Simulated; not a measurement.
Reactions of CH3FSi (`C[Si]F`).

Gas-phase electronic energies from the program, PBE0-D4/def2-TZVP geometries. CCSD(T)/CBS adds triple-zeta CCSD(T) − MP2 to the extrapolated MP2 energy (def2 sets, frozen cores). Small cases extrapolate CCSD(T) itself. Functionals use def2-TZVPP. For As outer-core shells are correlated without core-valence functions, which leaves a few kJ/mol of doubt a bond. Scalar relativity is left out up to krypton. One conformer a species, not always the lowest.

```json
{"reaction": "`C[Si]F` + H₂S → `F[Si]S` + CH₄", "ωB97M-V (kJ/mol)": "-115", "CCSD/CBS(def2) (kJ/mol)": "-110", "MP2/CBS(def2) (kJ/mol)": "-119", "CCSD(T)/CBS(def2) (kJ/mol)": "-114"}
{"reaction": "`C[Si]F` + `N[AsH]O` → `CN[AsH]O` + `F[SiH]`", "ωB97M-V (kJ/mol)": "92", "CCSD/CBS(def2) (kJ/mol)": "89", "MP2/CBS(def2) (kJ/mol)": "93", "CCSD(T)/CBS(def2) (kJ/mol)": "90"}
{"reaction": "`C[Si]F` + NH₃ → `C[Si]N` + H–F", "ωB97M-V (kJ/mol)": "57", "CCSD/CBS(def2) (kJ/mol)": "54", "MP2/CBS(def2) (kJ/mol)": "47", "CCSD(T)/CBS(def2) (kJ/mol)": "51"}
{"reaction": "`C[Si]F` + `CPC` → `CP(C)C` + `F[SiH]`", "ωB97M-V (kJ/mol)": "33", "CCSD/CBS(def2) (kJ/mol)": "31", "MP2/CBS(def2) (kJ/mol)": "30", "CCSD(T)/CBS(def2) (kJ/mol)": "31"}
{"reaction": "`C[Si]F` + `CNC` → `CN(C)[Si]F` + CH₄", "ωB97M-V (kJ/mol)": "-143", "CCSD/CBS(def2) (kJ/mol)": "-140", "MP2/CBS(def2) (kJ/mol)": "-152", "CCSD(T)/CBS(def2) (kJ/mol)": "-144"}
{"reaction": "`C[Si]F` + HCl → `F[Si]Cl` + CH₄", "ωB97M-V (kJ/mol)": "-158", "CCSD/CBS(def2) (kJ/mol)": "-153", "MP2/CBS(def2) (kJ/mol)": "-159", "CCSD(T)/CBS(def2) (kJ/mol)": "-154"}
```

Largest T1 diagnostic: 0.015, for `F[Si]S`.

Extrapolated directly: `C[Si]F` + H₂S → `F[Si]S` + CH₄; `C[Si]F` + HCl → `F[Si]Cl` + CH₄.

Wall-clock times of runs on species here (2 to 13 atoms): PBE0-D4/def2-TZVPP single point (16 runs), 0.15 to 4.1 s each; wB97M-V/def2-TZVPP single point (16 runs), 0.55 to 16 s each; CCSD(T)/def2-TZVPP single point (16 runs), 0.25 s to 3.7 min each; PBE0-D4/def2-TZVP vibrational analysis (15 runs), 1.2 s to 2.4 min each. They ran on 2 to 4 threads of various AMD EPYC and Arm Neoverse processors (where recorded). Some hosts were shared, and the program was a development build.
